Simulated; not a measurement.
**Reading a saddle point**

A first-order saddle point of C$_{2}$H$_{7}$AlCl$_{2}$, singlet, PBE0-D4/def2-TZVP, with one imaginary mode of 522i cm⁻¹:

```xyz
12
angstrom
Al 0.5599 -0.0871 0.3335
Cl -0.5976 1.4196 1.9072
C 1.1426 0.9825 -1.1714
Cl 1.9483 -1.1521 1.5159
H -1.1230 0.2723 1.2783
C -1.2215 -1.0414 0.2215
H 1.5149 0.3463 -1.9802
H 1.9585 1.6499 -0.8817
H 0.3309 1.5943 -1.5733
H -1.9139 -0.6173 -0.5093
H -1.7939 -1.4082 1.0800
H -0.8052 -1.9592 -0.2206
```

Basis: def2-TZVPP and def2-QZVPP; cores frozen in the correlated methods. Extrapolation: Hartree–Fock as exp(−7.88 √X), correlation as X^−2.97.

Which contacts change along the imaginary mode, and what lies on either side? (Judge from chemistry; the calculation decides.)

The calculation gives: The step is CH₃AlCl₂ ([CH3][Al]([Cl])[Cl]) + CH₄ → C₂H₆AlCl ([CH3][Al]([CH3])[Cl]) + HCl (still joined by a long Al–Cl bond), with the molecules in contact on both sides. Shortening one way: Al1–C6, Cl2–H5; lengthening the same way: Al1–Cl2, H5–C6.
```csv
pair,one side (Å),saddle (Å),other side (Å)
Al1–C6,2.98,2.02,1.94
Cl2–H5,2.92,1.41,1.30
Al1–Cl2,2.10,2.47,2.67
H5–C6,1.09,1.69,3.81
```

Which side is lower, and how far does the saddle lie above each? (To be estimated.)

By the calculation: The side with Al1–Cl2, H5–C6 short is lower by 1.573 eV; the saddle lies 1.996 eV above it and 0.423 eV above the other (CCSD(T) at an estimated basis limit (MP2 extrapolated from triple and quadruple zeta, plus CCSD(T) − MP2 in triple zeta); electronic energies).

T1 diagnostic: at most 0.009.

Labels in which every atom is bracketed show which atoms are joined, not bond orders.

For scale, one of the runs: CCSD(T)/def2-TZVPP, 286 basis functions, launched by `dft run in.yaml --threads 8 --pin off --events-out ev --progress --plain --max-ram 19148MiB`. Hardware: 8 CPU threads of an Intel Xeon Platinum 8488C, shared host. Wall time 71 s; peak host memory 8.1 GiB.
